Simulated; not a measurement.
Program: an electronic-structure code.

Input:

```yaml
crystal:
  periodic: [false, false, false]
  atoms:
    - { symbol: C, position_ang: [2.283593, -0.646497, -1.267872] }
    - { symbol: C, position_ang: [1.327796, -0.037066, -0.824249] }
    - { symbol: Ge, position_ang: [-0.192924, 0.840412, -0.068899] }
    - { symbol: Sb, position_ang: [-1.122603, -0.726416, 1.861064] }
    - { symbol: H, position_ang: [3.12959, -1.17612, -1.666654] }
    - { symbol: H, position_ang: [0.273852, 2.189216, 0.517724] }
    - { symbol: H, position_ang: [-1.214575, 1.095936, -1.194646] }
    - { symbol: H, position_ang: [-1.816355, -1.780894, 0.68787] }
    - { symbol: H, position_ang: [-2.579873, 0.195128, 1.938662] }
basis:
  gaussian: { orbitals: def2-SVP }
hamiltonian:
  xc: b3lyp
  dispersion: d4
neb:
  order_check: false
  images: 9
  f_tol: 0.5
  max_iterations: 8
  final_atoms:
    - { symbol: C, position_ang: [1.32917277, -0.03712886, -0.82520274] }
    - { symbol: C, position_ang: [2.28883963, -0.64275804, -1.26556992] }
    - { symbol: Ge, position_ang: [-0.19491042, 0.83558411, -0.07272032] }
    - { symbol: Sb, position_ang: [-1.11941434, -0.73536031, 1.85617242] }
    - { symbol: H, position_ang: [3.13832067, -1.16886628, -1.66158035] }
    - { symbol: H, position_ang: [0.2678756, 2.18536092, 0.51340066] }
    - { symbol: H, position_ang: [-1.21500177, 1.08710257, -1.19987261] }
    - { symbol: H, position_ang: [-1.83988095, -1.77104907, 0.68132976] }
    - { symbol: H, position_ang: [-2.56650017, 0.20081395, 1.9570431] }
  initial_path: idpp
  optimiser: quickmin
```

Command:

```bash
$ dft run input.yaml --threads 2 --pin off --max-ram 3072MiB --backend cpu --events-out ev --progress --plain --runs-dir out
```

Question: What happens when this is run?

Answer: The program refused the input.

```
Error: YAML parse error: error: line 34 column 14: unknown variant `quickmin`, expected one of quadratic_models, fire, lbfgs
  --> <input>:34:14
   |
32 |     - { symbol: H, position_ang: [-2.56650017, 0.20081395, 1.9570431] }
33 |   initial_path: idpp
34 |   optimiser: quickmin
   |              ^ unknown variant `quickmin`, expected one of quadratic_models, fire, lbfgs
```

Timing: the B3LYP-D4/def2-SVP path search behind this (9 atoms in its input) lasted 0.02 s of wall time on 2 threads of Arm Neoverse V1. The host was shared, so the time is rough. The program was a development build.
